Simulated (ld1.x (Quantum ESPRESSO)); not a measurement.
# Ho (Z = 67): TM pseudisation with PBE, scalar-relativistic reference atom.

| Property | Result |
| --- | --- |
| Element | holmium (Ho) |
| Generator | ld1.x (Quantum ESPRESSO) 7.5 |
| Type | norm-conserving Troullier–Martins (Kleinman–Bylander form) |
| Functional | PBE |
| Relativity | scalar-relativistic |
| Frozen core | [Kr] 4d10 |
| Valence charge | 21 |
| Reference configuration | 4f11 5s2 5p6 5d0 6s2 6p0 |
| Partial waves | 5s (bound): rc 1.65 bohr; 5p (bound): rc 2.45 bohr; 4f (bound): rc 0.90 bohr; 5d (bound, empty): rc 3.65 bohr |
| Local potential | the d channel |
| Core correction | none |

Occupied shells without a wave of their own: 6s. They enter only through the test configuration that unscreens the potential.

All-electron outer shells of the reference configuration (PBE, scalar-relativistic, ld1.x):

```csv
shell,level (eV),outermost node (bohr),outermost maximum (bohr)
4p,-302.99,0.27,0.51
4d,-159.15,0.25,0.53
5s,-50.38,0.61,1.14
5p,-25.87,0.66,1.29
6s,-3.79,1.55,3.43
4f,-3.14,–,0.53
6p,-1.15,1.90,4.75
5d,-1.04,0.75,2.11
```

Task: Does this generation succeed?

Result: No. ld1.x (Quantum ESPRESSO) 7.5 stopped with "run_pseudo: Errors in PS-KS equation": the pseudo-atom solver did not find the valence states with the expected number of nodes, which is the usual sign of a ghost state. Before that it printed "Warning: n=4, l=3 expected 0 nodes, found 1".

Time and hardware: the run behind this lasted 0.58 s of wall time on one thread (processor not recorded).
